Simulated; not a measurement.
Reactions of `C[CH2][In]([NH2])[SH]`.

Gas-phase electronic energies from the program, PBE0-D4/def2-TZVP geometries. CBS: MP2 limit from def2 TZ/QZ plus the TZ coupled-cluster correction, frozen cores. Functionals use def2-TZVPP. def2 core potentials past Kr. For Br, Cd, Ge, In, Sn outer-core shells are correlated without core-valence functions, which leaves a few kJ/mol of doubt a bond. Scalar relativity is left out up to krypton. One conformer a species, not always the lowest.

| reaction | CCSD(T)/CBS(def2) (kJ/mol) |
| --- | --- |
| `C[CH2][In]([NH2])[SH]` + `[F][Cd][Br]` → `[NH2][In]([SH])[Br]` + `C[CH2][Cd][F]` | -4 |
| `C[CH2][In]([NH2])[SH]` + `[OH][SnH2][Cl]` → `C[CH2][In]([NH2])[Cl]` + `[OH][SnH2][SH]` | -7 |
| `C[CH2][In]([NH2])[SH]` + `C[N](C)[Sn][OH]` → `C[CH2][In]([SH])[N](C)C` + `[NH2][Sn][OH]` | 8 |
| `C[CH2][In]([NH2])[SH]` + `CC1C=N1` → `C[CH2][InH][NH2]` + `CC1(S)C=N1` | 139 |
| `C[CH2][In]([NH2])[SH]` + `[CH3][GeH2][SH]` → `[NH2][In]([SH])[SH]` + `C[CH2][GeH2][CH3]` | ? |

(1) Fill in the missing values. (Estimate.)

Largest T1 diagnostic: 0.017, for `C[N](C)[Sn][OH]`.

Answers

(1) Computed: `C[CH2][In]([NH2])[SH]` + `[CH3][GeH2][SH]` → `[NH2][In]([SH])[SH]` + `C[CH2][GeH2][CH3]`: -45.1 kJ/mol.

Wall-clock times of runs on species here: PBE0-D4/def2-TZVP vibrational analysis (12 runs), 14 s to 4.2 min each. They ran on 2 to 4 threads of various AMD EPYC, Arm Neoverse and Intel Xeon processors (where recorded). Some shared hosts; development build.
